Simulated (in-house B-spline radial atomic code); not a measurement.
Inner levels of francium as electrons are removed. A shift is the extra binding of the orbital against the neutral atom ([Rn] 7s1). Computed with a radial B-spline atomic code at the basis-set limit: non-relativistic Hartree-Fock, average of the configuration, point nuclei.

This level leaves out relativity, spin-orbit splitting included, which matters for heavy ions.

```csv
ion,configuration,shift of 2p (eV),shift of 2s (eV),shift of 3s (eV),radius of 2p (bohr),radius of 2s (bohr),radius of 3s (bohr),Σ<r²> (bohr²),change of density at nucleus (bohr⁻³)
Fr67+,[Ar] 3d2,5029.22,4983.68,4341.04,0.060961,0.072229,0.17153,0.33244,-973.71
Fr68+,[Ar] 3d1,5236.56,5187.04,4487.77,0.060901,0.072165,0.17082,0.30761,-771.18
Fr69+,[Ne] 3s2 3p6,5445.85,5392.22,4635.57,0.06084,0.0721,0.17011,0.28335,-565.78
Fr70+,[Ne] 3s2 3p5,?,?,?,?,?,?,?,?
Fr71+,[Ne] 3s2 3p4,5827.47,5764.42,4896.84,0.06078,0.071973,0.16907,0.22126,-128.21
Fr72+,[Ne] 3s2 3p3,?,?,?,?,?,?,?,?
Fr73+,[Ne] 3s2 3p2,6214.32,6141.48,5160.98,0.060675,0.071843,0.16804,0.16105,318.93
```

Task: Fill in the row of Fr70+.

Result: shift of 2p (eV): 5636; shift of 2s (eV): 5577.71; shift of 3s (eV): 4765.84; radius of 2p (bohr): 0.060832; radius of 2s (bohr): 0.072037; radius of 3s (bohr): 0.16959; Σ<r²> (bohr²): 0.25207; change of density at nucleus (bohr⁻³): -348.19.

Task: Fill in the row of Fr72+.

Result: shift of 2p (eV): 6020.25; shift of 2s (eV): 5952.34; shift of 3s (eV): 5028.55; radius of 2p (bohr): 0.060728; radius of 2s (bohr): 0.071908; radius of 3s (bohr): 0.16856; Σ<r²> (bohr²): 0.19093; change of density at nucleus (bohr⁻³): 94.153.

Run times: 8 timed runs behind this took 0.03 to 0.11 s of wall time each (median 0.04 s), on one thread (processor not recorded).
